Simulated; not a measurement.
Basis sets compared for MgMeEt (C3H8Mg). The state is a singlet with charge 0. Geometry PBE-D4/def2-SVP. The program on 4 threads of Intel Xeon on a shared host; times are rough, and most runs start from earlier orbitals.

Cartesian coordinates in Å:
```
Mg 0.238 0.843 0.189
C -0.297 2.885 0.211
H -1.183 3.078 0.855
H -0.550 3.262 -0.805
H 0.525 3.526 0.596
C 0.753 -1.223 0.159
C -0.328 -2.180 -0.379
H 1.040 -1.523 1.194
H 1.689 -1.339 -0.435
H -0.007 -3.247 -0.372
H -1.266 -2.134 0.216
H -0.612 -1.948 -1.428
```

Binding counts from free atoms (Mg singlet, C triplet, H doublet) in the same basis, without a counterpoise term.

```csv
level,functions,energy (Eh),HOMO (eV),LUMO (eV),binding per atom (eV),wall time
HF/STO-3G,32,-313.9907,-6.58,10.39,3.75,0.4 s
HF/6-31G,56,-317.7741,-8.74,1.91,2.63,0.71 s
PBE-D4/def2-SVP,100,-318.7310,-4.95,-1.02,3.67,1.6 s
PBE0-D4/def2-SVP,100,-318.7757,-6.12,-0.40,3.63,1.9 s
```

Task: Estimate the rows for HF/def2-TZVP, PBE-D4/def2-TZVP, PBE0-D4/def2-TZVP.

Result: 
```csv
level,functions,energy (Eh),HOMO (eV),LUMO (eV),binding per atom (eV),wall time
HF/def2-TZVP,173,-317.8768,-8.84,1.26,2.71,2.1 s
PBE-D4/def2-TZVP,173,-318.9336,-4.99,-1.20,3.64,2.6 s
PBE0-D4/def2-TZVP,173,-318.9739,-6.12,-0.56,3.60,3.4 s
```
